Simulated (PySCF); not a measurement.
# 19F chemical shifts

PySCF 2.14.0 with density-fitted response routines calculation with PBE0/pcSseg-1 with gauge-including orbitals and coordinates at the GFN2-xTB level; single conformer, non-relativistic, rapidly exchanging positions averaged, no solvent model.

Shieldings were converted by a linear fit to measured shifts: 19F: δ = 146.13 − 0.903σ +14.6 on sp3 carbon (rms 6.0 ppm, 223 shifts, 7.0 ppm with the 5 outliers that the fit left out vs CFCl3, solution or neat liquid). A few per cent of atoms miss by over 2 rms, more outside the fitted compound classes.

**Question.** Give the 19F shifts of `C[C@H](F)C(=O)F`, `CO[C@@H](C)[C@](C)(F)OC`, `Fc1ccc2c(c1)[C@@H]1C=C[C@H]2C1`, `CO/C(F)=C\F`, `CC/C(F)=P\C(C)(C)C`.

**Answer.** 
```json
{"compound": "[CH3:1][C@H:2]([F:3])[C:4](=[O:5])[F:6]", "environment": "F6: fluorine bonded to C", "δ (ppm)": "20.7"}
{"compound": "[CH3:1][C@H:2]([F:3])[C:4](=[O:5])[F:6]", "environment": "F3: fluorine on an sp3 carbon", "δ (ppm)": "-187.8"}
{"compound": "CO[C@@H](C)[C@](C)(F)OC", "environment": "fluorine on an sp3 carbon", "δ (ppm)": "-121.1"}
{"compound": "Fc1ccc2c(c1)[C@@H]1C=C[C@H]2C1", "environment": "aryl fluorine", "δ (ppm)": "-119.2"}
{"compound": "[CH3:1][O:2]/[C:3]([F:4])=[CH:5]\\[F:6]", "environment": "F4: vinylic fluorine", "δ (ppm)": "-145.7"}
{"compound": "[CH3:1][O:2]/[C:3]([F:4])=[CH:5]\\[F:6]", "environment": "F6: vinylic fluorine", "δ (ppm)": "-213.5"}
{"compound": "CC/C(F)=P\\C(C)(C)C", "environment": "fluorine bonded to C", "δ (ppm)": "-48.7"}
```

Time and hardware: 5 timed runs behind this (PBE0/pcSseg-1 NMR shielding; inputs of 10 to 23 atoms) took 9 to 78 s of wall time each (median 61 s), on one thread of Arm Neoverse N1 or Arm Neoverse V1 (where recorded). Some hosts were shared with other jobs.
